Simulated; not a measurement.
Reactions of C2H2SSe, SMILES `SC=C=[Se]`.

Isolated molecules relaxed with PBE0-D4/def2-TZVP; ΔE leaves out vibrations. CBS: MP2 limit from def2 TZ/QZ plus the TZ coupled-cluster correction, frozen cores. This one scheme is used for every species, atoms too. Functionals use def2-TZVPP. No spin–orbit coupling; open shells (•) take unrestricted orbitals. Spin–orbit coupling would lower the free atoms: a little for C, S; clearly for Se. For Se outer-core shells are correlated without core-valence functions, so the limit isn't a true one: a few kJ/mol of doubt a bond, and 10 to 20 or more in all where bonds break to atoms. Scalar relativity is left out up to krypton. Each species was taken in one conformer, which may not be the lowest.

```tsv
reaction	r2SCAN-D4 (kJ/mol)	HF/CBS(def2) (kJ/mol)	B2PLYP (kJ/mol)
`SC=C=[Se]` + H₂ → `C=C=[Se]` + H₂S	-67	-97	-73
`SC=C=[Se]` → 2 C• + 2 H• + S• + Se•	2188	1396	2136
`SC=C=[Se]` + `BO` → `BOC=C=[Se]` + H₂S	60	51	60
`SC=C=[Se]` → `S=C1C[Se]1`	-46	-15	-37
```

Q: Give the CCSD(T)/CBS values in the same order. (Estimate.)

A: The calculation gave: -70, 2156, 58, -39 kJ/mol.

Largest T1 diagnostic: 0.017, for `BOC=C=[Se]`.

Wall times of runs on species here (2 to 8 atoms): PBE0-D4/def2-TZVPP single point (7 runs), 0.05 to 3.7 s each on 2 to 4 threads; PBE0-D4/def2-TZVP vibrational analysis (6 runs), 0.15 s to 2 min each on 2 threads. The processor was Arm Neoverse V1 (where recorded). Some hosts were shared, so the times are rough. The program was a development build.
